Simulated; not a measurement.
Species: Fr. Configuration: [Rn] 7s1. All-electron calculation, scalar-relativistic Kohn-Sham, PBE, spin-polarised, spherical densities, point nucleus; open shells are filled with parallel spins first (spin-orbit coupling, left out, can overturn this in heavy ions). Program: a radial shooting solver on a logarithmic mesh with Libxc functionals.

Radial electron density D(r) = 4 pi r^2 rho(r):

```
   r/bohr * D(r) (the largest magnitude, 167, reaches the edge; | marks zero)
 0.001317 |       *
 0.001829 |           *
 0.002538 |                 *
 0.003524 |                        *
 0.004892 |                               *
 0.006791 |                                     *
 0.009427 |                                        *
  0.01309 |                                      *
  0.01817 |                                   *
  0.02522 |                                      *
  0.03501 |                                                 *
   0.0486 |                                                      *
  0.06746 |                                             *
  0.09365 |                                            *
     0.13 |                                                   *
   0.1805 |                                     *
   0.2505 |                               *
   0.3478 |                                   *
   0.4828 |                   *
   0.6702 |          *
   0.9303 |       *
    1.291 |   *
    1.793 | *
    2.489 |*
    3.455 *
    4.796 *
    6.658 *
    9.242 *
    12.83 *
```

D(r) has 4 maxima, at r = 0.00950, 0.0456, 0.127, 0.321 bohr, and minima at 0.0189, 0.0811, 0.228 bohr, inside which lie 1.86, 10.91, 30.04 electrons.

Time and hardware: the run behind this took 0.32 s of wall time on one thread (processor not recorded).
